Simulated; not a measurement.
Values are calculated unless marked as measured or tabulated.
All-electron atom: Si in [Ne] 3s2 3p2.

Code: a radial shooting solver on a logarithmic mesh with Libxc functionals. Model: non-relativistic Kohn-Sham, PBE, spin-polarised, spherical densities, point nucleus; open shells are filled with parallel spins first.

Energy parts (hartree):
part                      energy
total                 -289.23200
kinetic                288.80504
electron-nucleus      -689.43038
Hartree                132.02697
exchange-correlation   -20.63364

Orbitals (lengths in bohr, moments of r in powers of bohr; <r^-3> diverges for s and p1/2):
orbital  occ.  eigenvalue (hartree)  <r^-3>      <r^4>    <r^2>
1s up       1             -65.44967       -  0.0007275  0.01677
1s down     1             -65.44441       -  0.0007273  0.01677
2s up       1              -5.09545       -     0.2796   0.3882
2s down     1              -5.08959       -     0.2789   0.3881
2p up       3              -3.50688   47.86     0.2997   0.3657
2p down     3              -3.49911   47.82     0.2979   0.3653
3s up       1              -0.41640       -      50.82    5.464
3s down     1              -0.35462       -      52.99    5.501
3p up       2              -0.17015   2.394      155.6    9.015
3p down     0              -0.11033   2.320      203.6    9.997

The highest occupied level is 3p up at -4.630 eV. For comparison, the ionisation energy in NIST's Atomic Spectra Database is 8.152 eV (measured). In exact Kohn-Sham theory the highest level is minus the ionisation energy, but local and semilocal functionals leave it too shallow, through self-interaction and a potential that decays too fast; potentials with the right tail come closer. The electron density at the nucleus is 1770 e/bohr^3. Summed over all electrons, <r^2> = 32.00 bohr^2, which gives a Langevin (diamagnetic) susceptibility term of -25.3 x 10^-6 cm^3/mol. Virial ratio -V/T = 2.00148. The density falls to 0.001 e/bohr^3 at r = 4.41 bohr.

The calculation behind this needed 0.11 s of wall time on one thread (processor not recorded).
